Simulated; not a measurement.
`C[CH2][In]([F])[Cl]` + H₂S → `C[CH2][In]([F])[SH]` + HCl  (ligand exchange at the In–Cl bond)

Gas-phase electronic energies from the program, PBE0-D4/def2-TZVP geometries. CCSD(T)/CBS adds triple-zeta CCSD(T) − MP2 to the extrapolated MP2 energy (def2 sets, frozen cores). This one scheme is used for every species. DFT in def2-TZVPP. B3LYP here is the variant with VWN-RPA as its local correlation; programs differ in this. HSE06 is defined as in plane-wave codes. Elements past krypton have def2 core potentials. For In outer-core shells are correlated without core-valence functions, which leaves a few kJ/mol of doubt a bond. Each species was taken in one conformer, which may not be the lowest.

| level | ΔE (kJ/mol) | difference from CCSD(T)/CBS |
| --- | --- | --- |
| LDA (SPW92) | 20.7 | -6.2 |
| revPBE-D4 | 25.1 | -1.8 |
| BLYP-D4 | 28.3 | 1.4 |
| r2SCAN-D4 | 28.7 | 1.8 |
| B97M-V | 31.9 | 5.0 |
| PBE0-D4 | 26.3 | -0.6 |
| B3LYP-D4 | 29.6 | 2.7 |
| r2SCANh-D4 | 28.8 | 1.9 |
| r2SCAN0-D4 | 29.2 | 2.3 |
| HSE06-D4 | 26.3 | -0.6 |
| CAM-B3LYP-D4 | 31.5 | 4.6 |
| ωB97X-V | 31.6 | 4.7 |
| ωB97M-V | 29.7 | 2.8 |
| B2PLYP | 29.9 | 3.0 |
| PBE-QIDH | 27.5 | 0.6 |
| revPBE | 27.3 | 0.4 |
| BLYP | 30.9 | 4.0 |
| r2SCAN | 29.2 | 2.3 |
| PBE0 | 27.7 | 0.8 |
| B3LYP | 31.8 | 4.9 |
| r2SCANh | 29.4 | 2.5 |
| r2SCAN0 | 29.8 | 2.9 |
| BHLYP | 35.2 | 8.3 |
| CAM-B3LYP | 33.0 | 6.1 |
| LC-ωPBE | 30.3 | 3.4 |
| RPA@PBE/def2-TZVPP | 25.5 | -1.4 |
| HF/def2-SVP | 46.2 | 19.3 |
| MP2/def2-SVP | 32.8 | 5.9 |
| CCSD/def2-SVP | 34.3 | 7.4 |
| CCSD(T)/def2-SVP | 32.6 | 5.7 |
| HF/def2-TZVPP | 43.0 | 16.1 |
| MP2/def2-TZVPP | 24.3 | -2.6 |
| SCS-MP2/def2-TZVPP | 27.8 | 0.9 |
| CCSD/def2-TZVPP | 28.1 | 1.2 |
| CCSD(T)/def2-TZVPP | 26.0 | -0.9 |
| HF/def2-QZVPP | 43.7 | 16.8 |
| MP2/def2-QZVPP | 25.1 | -1.8 |
| SCS-MP2/def2-QZVPP | 28.6 | 1.7 |
| MP2/CBS(def2) | 25.2 | -1.7 |
| CCSD/CBS(def2) | 29.0 | 2.1 |
| CCSD(T)/CBS | 26.9 | 0 |

Task: What do rigid-rotor, harmonic-oscillator terms from PBE0-D4/def2-TZVP frequencies (298.15 K, 1 bar) make of the CCSD(T)/CBS value? (Estimate.)

Result: Computed: ΔZPE = -0.7 kJ/mol, ΔH = +26.5 kJ/mol, ΔS = -12 J/(mol·K), ΔG = +30.2 kJ/mol. Modes under 50 cm⁻¹ make the entropy rough.

Largest T1 diagnostic among the species: 0.014.

Leaving LDA and LC-ωPBE aside and taking each functional with its dispersion term where it has one, the values, not all of them listed here, spread over 8.6 kJ/mol, from PBE-D4 to BHLYP-D4. LDA lies −5.1 kJ/mol from PBE without D4. From BLYP to BHLYP (50 % exact exchange), in def2-TZVPP and without D4, ΔE moves by +4.3 kJ/mol. At CCSD(T), def2-SVP lies +5.7 kJ/mol from the extrapolated value and def2-TZVPP −0.9 kJ/mol.

CCSD(T)/CBS has its own doubt, a few kJ/mol and more with outer-core shells, so smaller differences from it don't rank the levels.

Wall-clock times of runs on species here (2 to 11 atoms): revPBE-D4/def2-TZVPP single point (4 runs), 0.15 to 4.5 s each on 2 to 4 threads; CAM-B3LYP-D4/def2-TZVPP single point (4 runs), 0.25 to 8 s each on 2 to 4 threads; r2SCANh-D4/def2-TZVPP single point (4 runs), 0.4 to 12 s each on 2 to 4 threads; CCSD(T)/def2-SVP single point (4 runs), 0.1 to 18 s each on 2 to 4 threads; HSE06-D4/def2-TZVPP single point, 7.5 s on 4 threads; CCSD(T)/def2-TZVPP single point (4 runs), 0.25 s to 9.9 min each on 2 to 4 threads. The processor was Arm Neoverse V2 (where recorded). Some hosts were shared, and the program was a development build.
